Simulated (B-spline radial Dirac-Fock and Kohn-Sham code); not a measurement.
X-ray scattering factor of Hs

System: the free hassium atom, 1s2 2s2 2p6 3s2 3p6 3d10 4s2 4p6 4d10 4f14 5s2 5p6 5d10 5f14 6s2 6p6 6d5 7s2 7p1 (not the ground configuration).

The run's input, task.json:

```json
{"items": [{
  "Z": 108,
  "q": 0,
  "cfg": [[1, 0, 2], [2, 0, 2], [2, 1, 6], [3, 0, 2], [3, 1, 6], [3, 2, 10], [4, 0, 2], [4, 1, 6], [4, 2, 10], [4, 3, 14], [5, 0, 2], [5, 1, 6], [5, 2, 10], [5, 3, 14], [6, 0, 2], [6, 1, 6], [6, 2, 5], [7, 0, 2], [7, 1, 1]],
  "A": 269,
  "rrms": 5.9666,
  "do": ["scatter"],
  "s": [0.0, 0.05, 0.1, 0.15, 0.2, 0.25, 0.3, 0.35, 0.4, 0.45, 0.5, 0.6, 0.7, 0.8, 0.9, 1.0, 1.1, 1.2, 1.4, 1.6, 1.8, 2.0, 2.5, 3.0, 3.5, 4.0, 5.0, 6.0],
  "pz": [0, 0.1, 0.14, 0.21, 0.3, 0.43, 0.61, 0.88, 1.3, 1.8, 2.6, 3.7, 5.4, 7.7, 11.0, 16.0, 23.0, 33.0, 47.0, 67.0, 97.0],
  "hv_scatter": [2000, 8047.8, 10000, 20000, 50000, 100000, 500000, 1000000]
}]}
```

Command: `python xray_run.py task.json out`

Calculated with a radial atomic solver, using Dirac-Fock densities. f₀ is the Fourier transform of the spherical electron density, S the Waller-Hartree incoherent function, and s = sin θ/λ.

```
s (Å⁻¹)       f₀       S
      0  108.000   0.000
   0.05  106.337   2.004
    0.1  102.373   5.763
   0.15   97.508   9.428
    0.2   92.444  12.793
   0.25   87.475  15.987
    0.3   82.715  18.995
   0.35   78.204  21.784
    0.4   73.965  24.393
   0.45   70.013  26.871
    0.5   66.352  29.237
    0.6   59.884  33.629
    0.7   54.455  37.609
    0.8   49.899  41.289
    0.9   46.054  44.720
      1   42.774  47.908
    1.1   39.940  50.869
    1.2   37.451  53.642
    1.4   33.198  58.696
    1.6   29.565  63.043
    1.8   26.341  66.633
      2   23.475  69.596
    2.5   17.997  75.493
      3   14.766  80.410
    3.5   12.872  84.621
      4   11.453  88.049
      5    8.889  92.877
      6    6.880  96.087
```

f₀ starts at the number of electrons, 108, and has fallen to half at s ≈ 0.71 Å⁻¹. The sum of ⟨r²⟩ over the electrons is 97.15 bohr². It fixes the forward electron scattering factor, f_e(0) = (a₀/3)Σ⟨r²⟩ = 17.136 Å.
